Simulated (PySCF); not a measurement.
Screening by computed properties: pick the candidate that meets the target.

Each SMILES stands for a single optimised conformer of the isolated species, non-relativistic unless stated. Electronic properties by PySCF.

Dipoles, sizes and rotational constants follow the conformer. The torsions of the flexible species, by atom-mapped SMILES:
- `[CH3:1][CH2:2][CH2:3][c:4]1[cH:5][n:6][cH:7][s:8]1`: C1–C2–C3–C4 -64°, C2–C3–C4–C5 112°
- `[CH3:1][C:2](=[O:3])[O:4][CH2:5][C:6]([F:7])([F:8])[F:9]`: C1–C2–O4–C5 176°, C2–O4–C5–C6 -106°, O4–C5–C6–F7 -66°
- `[CH3:1][N:2]([CH3:3])[c:4]1[cH:5][cH:6][cH:7][s:8]1`: C1–N2–C4–C5 -18°

Task: Wanted: HOMO–LUMO gap below 8.7 eV (wB97X-D/def2-SVPD) and lowest triplet excitation (Tamm–Dancoff) below 2.6 eV (TDA wB97X-D/def2-SVPD), at GFN2-xTB geometries. Which candidate meets both?
A. `CC(=O)OCC(F)(F)F`
B. `C#C[C@@H]1[C@H](F)[Si@@H]1C#C`
C. `CCCc1cncs1`
D. `C1(C#C)=C[SiH2]C=C1F`
E. `CN(C)C1=CC=CS1`
F. `c1nnc2c(n1)C[SiH2]O2`
G. `C=C1C=CO[SiH2]C1`

Result: D. Computed values:
```
                      species  HOMO–LUMO gap  lowest triplet excitation (Tamm–Dancoff)
         C1(C#C)=C[SiH2]C=C1F        8.29 eV                                   2.55 eV
         c1nnc2c(n1)C[SiH2]O2        8.50 eV                                   2.68 eV
               CN(C)C1=CC=CS1        8.94 eV                                   3.46 eV
             C=C1C=CO[SiH2]C1        9.10 eV                                   3.28 eV
C#C[C@@H]1[C@H](F)[Si@@H]1C#C        9.28 eV                                   4.25 eV
                   CCCc1cncs1        9.82 eV                                   3.86 eV
             CC(=O)OCC(F)(F)F       12.21 eV                                   5.59 eV
```

Task: Wanted: dipole moment above 4 D (wB97X-D/def2-SVPD) and static isotropic polarisability below 93 au (wB97X-D/def2-SVPD), at GFN2-xTB geometries. Which candidate meets both?
A. `CCCc1cncs1`
B. `C(#C)C1C(=C[SiH2]C=1)F`
C. `c1nnc2c(n1)C[SiH2]O2`
D. `CC(=O)OCC(F)(F)F`
E. `CN(C)c1sccc1`

Result: C. Computed values:
| species | dipole moment | static isotropic polarisability |
| --- | --- | --- |
| C(#C)C1C(=C[SiH2]C=1)F | 1.61 D | 94.5 au |
| CN(C)c1sccc1 | 1.85 D | 97.4 au |
| CCCc1cncs1 | 2.09 D | 91.8 au |
| CC(=O)OCC(F)(F)F | 2.55 D | 58.1 au |
| c1nnc2c(n1)C[SiH2]O2 | 5.00 D | 87.9 au |

Task: Wanted: smallest rotational constant between 1 GHz and 1.3 GHz (GFN2-xTB) and HOMO energy above -8.6 eV (wB97X-D/def2-SVPD), at GFN2-xTB geometries. Which candidate meets both?
A. `C1C(=C)C[SiH2]OC=1`
B. `C#C[C@@H]1[C@H](F)[Si@@H]1C#C`
C. `FC1=C[SiH2]C=C1C#C`
D. `CC(=O)OCC(F)(F)F`
E. `c1ncsc1CCC`

Result: B. Computed values:
| species | smallest rotational constant | HOMO energy |
| --- | --- | --- |
| CC(=O)OCC(F)(F)F | 0.890 GHz | -10.62 eV |
| FC1=C[SiH2]C=C1C#C | 0.963 GHz | -8.65 eV |
| c1ncsc1CCC | 1.084 GHz | -8.85 eV |
| C#C[C@@H]1[C@H](F)[Si@@H]1C#C | 1.182 GHz | -8.54 eV |
| C1C(=C)C[SiH2]OC=1 | 1.430 GHz | -8.01 eV |

Task: Wanted: electronic spatial extent ⟨r²⟩ about the centre of nuclear charge above 1250 bohr² (wB97X-D/def2-SVPD) and lowest singlet excitation above 5.8 eV (TDDFT wB97X-D/def2-SVPD), at GFN2-xTB geometries. Which candidate meets both?
A. `CCCc1cncs1`
B. `C=C1C=CO[SiH2]C1`
C. `C#CC1=C[SiH2]C=C1F`
D. `CC(=O)OCC(F)(F)F`
E. `c1nnc2c(n1)C[SiH2]O2`

Result: D. Computed values:
```
             species  electronic spatial extent ⟨r²⟩ about the centre of nuclear charge  lowest singlet excitation
    C=C1C=CO[SiH2]C1                                                          868 bohr²                    5.32 eV
  C#CC1=C[SiH2]C=C1F                                                         1141 bohr²                    4.21 eV
          CCCc1cncs1                                                         1184 bohr²                    5.46 eV
c1nnc2c(n1)C[SiH2]O2                                                         1205 bohr²                    3.28 eV
    CC(=O)OCC(F)(F)F                                                         1286 bohr²                    6.06 eV
```

Cost: 7 timed runs behind this (TDDFT wB97X-D/def2-SVPD; inputs of 13 to 17 atoms) took 32 s to 2 min of wall time each (median 73 s), on one thread of various Arm Neoverse and Intel Xeon processors (where recorded). Some hosts were shared, so the times are rough.
